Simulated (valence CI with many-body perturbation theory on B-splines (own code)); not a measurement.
**Which ion has this spectrum?**

A relativistic CI+MBPT calculation for an atom or ion with 71 electrons gives these levels (cm⁻¹):

```tsv
J	Parity	E	g
3/2	even	0	0.76
5/2	even	362605	1.06
3/2	even	376598	1.16
1/2	even	392167	1.78
9/2	even	392197	1.03
7/2	even	393086	1.03
5/2	even	457915	1.20
7/2	even	749430	1.14
9/2	even	765084	1.13
3/2	even	775044	1.10
1/2	even	783345	1.55
5/2	even	783807	1.34
11/2	even	791132	1.09
7/2	even	812268	1.08
```

The energies are calculated, and their last digits are not significant.

Q: Which is it?
A. Mc44+
B. Og47+
C. Fl43+
D. Nh42+

A: A. Mc44+, ground level (5d3/2^3) J=3/2.

The run behind this took 46 s (wall time) on one thread of Intel Xeon at 2.3 GHz. The host was shared with other jobs.
